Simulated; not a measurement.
Results of a calculation; reference values are marked as such.
Charge is removed step by step from the 6s1/2 level of the radium ion Ra+, starting from [Rn] 7s1. Code: a radial shooting solver on a logarithmic mesh with Libxc functionals. Model: Dirac Kohn-Sham, PBE, spin-unpolarised, spherical densities, finite nucleus; Fermi nuclear charge, rms radius 5.7211 fm.

removed (e),E - E(0) (eV),eigenvalue (eV),E minus straight line (eV)
0,0.000,-40.358,0.000
0.25,10.431,-43.100,-1.052
0.5,21.555,-45.897,-1.411
0.75,33.384,-48.745,-1.064
1,45.931,-51.639,0.000

Removing the whole electron costs 45.931 eV by Delta-SCF, against 40.358 eV from minus the eigenvalue at the starting occupation. Slater's transition state (half an electron removed) gives 45.897 eV. Integrating minus the eigenvalue over the occupation (Janak's theorem) gives 45.931 eV. The mean slope of the eigenvalue, de/dn, is 11.3 eV per electron.

Time and hardware: 5 timed runs behind this took 0.16 to 0.17 s of wall time each (median 0.16 s), on one thread (processor not recorded).
